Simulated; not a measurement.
Input file:

```yaml
crystal:
  periodic: [false, false, false]
  atoms:
    - { symbol: B, position_ang: [0.0, 0.0, 0.0] }
    - { symbol: O, position_ang: [0.0, 0.0, 1.76] }
    - { symbol: H, position_ang: [-0.9095, -0.2814, 2.0971] }
    - { symbol: H, position_ang: [1.0305, 0.0, -0.595] }
    - { symbol: H, position_ang: [-1.0305, 0.0, -0.595] }
    - { symbol: "N", position_ang: [0.0829, 1.7537, 0.5833] }
    - { symbol: H, position_ang: [0.4765, 1.9752, 1.5423] }
    - { symbol: Si, position_ang: [-0.5112, 3.0986, -0.4893] }
    - { symbol: H, position_ang: [-0.8669, 2.5573, -1.7978] }
    - { symbol: H, position_ang: [-1.6857, 3.721, 0.1147] }
    - { symbol: H, position_ang: [0.5416, 4.0978, -0.6466] }
    - { symbol: H, position_ang: [0.0529, 1.1189, 1.5507] }
basis:
  gaussian: { orbitals: "6-31G*" }
hamiltonian:
  xc: pbe
  dispersion: d4
relax:
  f_tol: 0.15
  max_steps: 25
  restrain:
    - { distance: [0, 5], at: 2.75, k: 30.0 }
    - { distance: [11, 1], at: 2.21, k: 30.0 }
    - { distance: [0, 1], at: 1.41, k: 30.0 }
    - { distance: [11, 5], at: 1.06, k: 30.0 }
```

Run as:

```bash
$ dft run input.yaml --threads 1 --pin off --max-ram 2048MiB --backend cpu --events-out ev --progress --plain --runs-dir out
```

Hardware: 1 thread of AMD EPYC 9R45 96-Core Processor (Zen 5), on a shared host.

Task: Roughly how long does this run take, and how much memory?

Result: 18 s, with a peak of 0.17 GiB, for 12 ionic steps.
